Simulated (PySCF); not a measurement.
## Ra⁶¹⁺: fine-structure interval

Ra⁶¹⁺ [Ar] 3d9 [3d3/2^4 3d5/2^5, M_J = 5/2] → Ra⁶¹⁺ [Ar] 3d9 [3d3/2^3 3d5/2^6, M_J = 3/2], as a difference of total energies. Calculation: PySCF 2.14, in an uncontracted even-tempered set (15 s from 19 bohr⁻², ratio 2.8; 13 p from 25 bohr⁻², ratio 2.8; 8 d from 25 bohr⁻², ratio 2.8; 3 f from 90 bohr⁻², ratio 3); the two-component X2C-1e Hamiltonian. Correlated levels: [Ne] frozen; the 72 highest virtual spinors dropped. "Screened" scales the spin-orbit matrix elements by Boettger's factors to mimic the two-electron term; Breit and QED terms are absent.

```tsv
method	fine-structure interval (cm⁻¹)
GHF (screened spin-orbit)	1263900
GMP2 (screened spin-orbit)	1263200
GHF (bare spin-orbit)	1428500
```
